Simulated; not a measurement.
Input:

Input:
```yaml
crystal:
  periodic: [false, false, false]
  atoms:
    - {symbol: Be, position_ang: [-0.00244410, 0.49155060, -0.08914113]}
    - {symbol: F, position_ang: [1.18983741, -0.20123978, -0.52014940]}
    - {symbol: F, position_ang: [-1.18875115, -0.01722715, 0.55976768]}
basis:
  gaussian:
    orbitals: def2-TZVPD
hamiltonian:
  xc: {name: r2SCAN}
total_charge: -1
magnetization: {spin_polarized: true, initial_magnetization: 1}
output: {forces: true}
```

### Question
What final total energy does it print?

### Answer
-214.59162 Eh (r2SCAN/def2-TZVPD). The basis has 102 functions.
